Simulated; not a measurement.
Task: The radium ion Ra3+, 85 electrons, occupied as [Hg] 6p5. All-electron calculation, Dirac Kohn-Sham, PBE, spin-unpolarised, spherical densities, point nucleus; open shells fill j = l - 1/2 first. Program: a radial shooting solver on a logarithmic mesh with Libxc functionals. Some entries of the table are withheld. Estimate them.

| orbital | occ. | eigenvalue (hartree) | <1/r> (bohr^-1) | <r^2> (bohr^2) |
|---|---|---|---|---|
| 1s1/2 | 2 | -3823.684 | 113.8 | 0.0002958 |
| 2s1/2 | 2 | -702.6762 | 28.49 | 0.004392 |
| 2p1/2 | 2 | -676.4459 | 28.40 | 0.003055 |
| 2p3/2 | 4 | -563.3795 | 21.65 | 0.004227 |
| 3s1/2 | 2 | -174.9311 | 10.40 | 0.02841 |
| 3p1/2 | 2 | -163.0632 | 10.30 | (1) |
| 3p3/2 | 4 | -137.3242 | 8.523 | (2) |
| 3d3/2 | 4 | -118.2930 | 8.426 | 0.02405 |
| 3d5/2 | 6 | -112.9586 | 8.052 | 0.02571 |
| 4s1/2 | 2 | -43.58173 | 4.445 | 0.1334 |
| 4p1/2 | 2 | -38.31722 | (3) | 0.1340 |
| 4p3/2 | 4 | -31.76470 | (4) | 0.1628 |
| 4d3/2 | 4 | -23.31094 | 3.533 | (5) |
| 4d5/2 | 6 | -22.09445 | 3.402 | (6) |
| 4f5/2 | 6 | -11.02998 | 3.112 | 0.1748 |
| 4f7/2 | 8 | -10.72751 | 3.063 | 0.1799 |
| 5s1/2 | 2 | -9.75876 | 1.928 | 0.5994 |
| 5p1/2 | 2 | (7) | 1.813 | 0.6626 |
| 5p3/2 | 4 | (8) | 1.590 | 0.8095 |
| 5d3/2 | 4 | -3.53466 | (9) | 1.087 |
| 5d5/2 | 6 | -3.33001 | (10) | 1.156 |
| 6s1/2 | 2 | -2.12918 | 0.7981 | 3.035 |
| 6p1/2 | 2 | -1.59522 | 0.7032 | (11) |
| 6p3/2 | 3 | -1.36658 | 0.6216 | (12) |
| 7s1/2 | 0 | -0.72232 | 0.3571 | 14.25 |
| 5f5/2 | 0 | -0.67817 | 0.7038 | 4.368 |
| 5f7/2 | 0 | -0.66414 | 0.6872 | 4.566 |

Result: 
(1) 3p1/2 <r^2> (bohr^2): 0.02565
(2) 3p3/2 <r^2> (bohr^2): 0.03185
(3) 4p1/2 <1/r> (bohr^-1): 4.331
(4) 4p3/2 <1/r> (bohr^-1): 3.719
(5) 4d3/2 <r^2> (bohr^2): 0.1647
(6) 4d5/2 <r^2> (bohr^2): 0.1741
(7) 5p1/2 eigenvalue (hartree): -7.80367
(8) 5p3/2 eigenvalue (hartree): -6.36581
(9) 5d3/2 <1/r> (bohr^-1): 1.354
(10) 5d5/2 <1/r> (bohr^-1): 1.306
(11) 6p1/2 <r^2> (bohr^2): 3.835
(12) 6p3/2 <r^2> (bohr^2): 4.743

The calculation behind this took 0.27 s of wall time on one thread (processor not recorded).
